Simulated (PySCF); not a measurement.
# Mass spectrum arithmetic for `CBCB(F)F`

Species: `CBCB(F)F`.

Calculated from tabulated atomic weights, isotope masses and abundances; no fragmentation.

What are the average molar mass and the monoisotopic mass?

For C2H6B2F2, with standard atomic weights, 2 × 12.011 + 2 × 10.810 + 2 × 18.998 + 6 × 1.008 = 89.686 g/mol. From the most abundant isotopes (12C, 11B, 19F, 1H), 2 × 12.000000 + 2 × 11.009305 + 2 × 18.998403 + 6 × 1.007825 = 90.0624 u.

Give the isotope pattern of the molecular ion M+•, merging species of the same nominal mass.

| nominal mass | m/z (centroid) | relative intensity |
| --- | --- | --- |
| 88 | 88.0691 | 6.1 |
| 89 | 89.0655 | 49.3 |
| 90 | 90.0619 | 100.0 |
| 91 | 91.0653 | 2.2 |

Lines under 0.1 % of the tallest are left out. One electron mass, 0.00055 u, is taken off. Abundances used (%; other tables differ somewhat): 12C 98.93, 13C 1.07; 10B 19.9, 11B 80.1; 1H 99.9885, 2H 0.0115.

Which m/z would the protonated, sodiated and deprotonated molecule have?

[M+H]+ 91.0696, [M+Na]+ 113.0516, [M−H]− 89.0551, for the monoisotopic species (arithmetic only; whether such ions form is another matter).

Count the protons, neutrons and electrons of the monoisotopic species, and give its exact less its nominal mass.

46 protons, 44 neutrons and 46 electrons; 90.0624 − 90 = +0.0624 u.

What is the composition by mass?

C 26.78 %, B 24.11 %, F 42.37 %, H 6.74 %.

What share of all molecules is the monoisotopic species?

0.9893^2 × 0.801^2 × 1^2 × 0.999885^6 = 62.75 %.

What resolving power m/Δm just matches the spacing of the species with one 13C and with one 2H?

They lie 0.00292 u apart at mass 91.07, so m/Δm is about 31000.

Cost: the PBE0-D3(BJ)/def2-SVP geometry optimisation behind this (12 atoms in its input) took 41 s on one thread of Arm Neoverse V2, with a peak memory of 0.47 GiB. The host was shared, so the time is rough.
